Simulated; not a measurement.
Species: Np66+. Configuration: [Ar] 3d9. Method: Dirac Kohn-Sham, PBE, spin-unpolarised, spherical densities, point nucleus; open shells are shared between the two j in proportion to 2j + 1; computed with a radial shooting solver on a logarithmic mesh with Libxc functionals.

Unscreened Slater integrals over Kohn-Sham orbitals (cm^-1). Large and small components are both included. Empty in this configuration: 4s1/2.

\begin{tabular}{lr}
integral & value \\ \hline
F0(3d5/2,3d5/2) & 1493300 \\
F2(3d5/2,3d5/2) & 770800 \\
F4(3d5/2,3d5/2) & 498330 \\
F0(3d5/2,3d3/2) & 1521200 \\
F2(3d5/2,3d3/2) & 778890 \\
G2(3d5/2,3d3/2) & 754350 \\
G4(3d5/2,3d3/2) & 487310 \\
F0(3d5/2,3p3/2) & 1385000 \\
F2(3d5/2,3p3/2) & 660050 \\
G1(3d5/2,3p3/2) & 690100 \\
G3(3d5/2,3p3/2) & 464470 \\
F0(3d5/2,3p1/2) & 1479900 \\
G3(3d5/2,3p1/2) & 532700 \\
F0(3d5/2,4s1/2) & 885340 \\
G2(3d5/2,4s1/2) & 88801 \\
F0(3d3/2,3d3/2) & 1551600 \\
F2(3d3/2,3d3/2) & 789770 \\
F0(3d3/2,3p3/2) & 1407100 \\
F2(3d3/2,3p3/2) & 656260 \\
G1(3d3/2,3p3/2) & 668410 \\
G3(3d3/2,3p3/2) & 449590 \\
F0(3d3/2,3p1/2) & 1507500 \\
G1(3d3/2,3p1/2) & 830120 \\
F0(3d3/2,4s1/2) & 892260 \\
G2(3d3/2,4s1/2) & 87056 \\
F0(3p3/2,3p3/2) & 1323500 \\
F2(3p3/2,3p3/2) & 654790 \\
F0(3p3/2,3p1/2) & 1399700 \\
G2(3p3/2,3p1/2) & 645110 \\
F0(3p3/2,4s1/2) & 866780 \\
G1(3p3/2,4s1/2) & 93517 \\
F0(3p1/2,3p1/2) & 1498000 \\
F0(3p1/2,4s1/2) & 889820 \\
G1(3p1/2,4s1/2) & 93439 \\
F0(4s1/2,4s1/2) & 712610 \\
\end{tabular}

The calculation behind this took 0.07 s of wall time on one thread (processor not recorded).
